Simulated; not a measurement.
Isolated molecules relaxed with PBE0-D4/def2-TZVP; ΔE leaves out vibrations. CCSD(T)/CBS adds triple-zeta CCSD(T) − MP2 to the extrapolated MP2 energy (def2 sets, frozen cores). DFT in def2-TZVPP. B3LYP here is the variant with VWN-RPA as its local correlation; programs differ in this. def2 core potentials past Kr. For Sn outer-core shells are correlated without core-valence functions, which leaves a few kJ/mol of doubt a bond. One conformer a species, not always the lowest.

Reaction (redistribution): `C[S][SnH2][Cl]` + `O[SiH2]C[SiH](O)O` → `C[S][SnH3]` + `O[SiH](O)C[SiH](O)Cl`

```
             level  ΔE (kJ/mol)  difference from CCSD(T)/CBS
         r2SCAN-D4        -33.2                         -4.7
           PBE0-D4        -33.9                         -5.4
               PBE        -29.2                         -0.7
              PBE0        -30.7                         -2.2
             B3LYP        -23.8                          4.7
     HF/def2-QZVPP        -18.0                         10.5
    MP2/def2-QZVPP        -30.8                         -2.3
SCS-MP2/def2-QZVPP        -26.6                          1.9
      HF/CBS(def2)        -17.8                         10.7
     MP2/CBS(def2)        -28.8                         -0.3
       CCSD(T)/CBS        -28.5                            0
```

Largest T1 diagnostic among the species: 0.012.

In def2-TZVPP, CCSD(T) changes the Hartree–Fock value by −14.9 kJ/mol (the triples alone add −1.6 kJ/mol) and MP2 changes it by −15.2 kJ/mol. The D4 term adds −6.0 kJ/mol with B3LYP and −3.2 kJ/mol with PBE0; it sums over pairs of atoms, weighted by their polarisabilities, and B3LYP, whose exchange is more repulsive, gets the larger term.

CCSD(T)/CBS has its own doubt, a few kJ/mol and more with outer-core shells, so smaller differences from it don't rank the levels.

Wall times of runs on species here (9 to 14 atoms): PBE0-D4/def2-TZVPP single point (4 runs), 2.1 to 9.5 s each on 2 threads, plus one NVIDIA H100 GPU for 2 of the runs; PBE0-D4/def2-TZVP vibrational analysis (2 runs), 2.9 to 5.9 min each on 2 threads. The processor was AMD EPYC 7R13 (where recorded). Some hosts and some GPUs were shared with other jobs. The program was a development build.
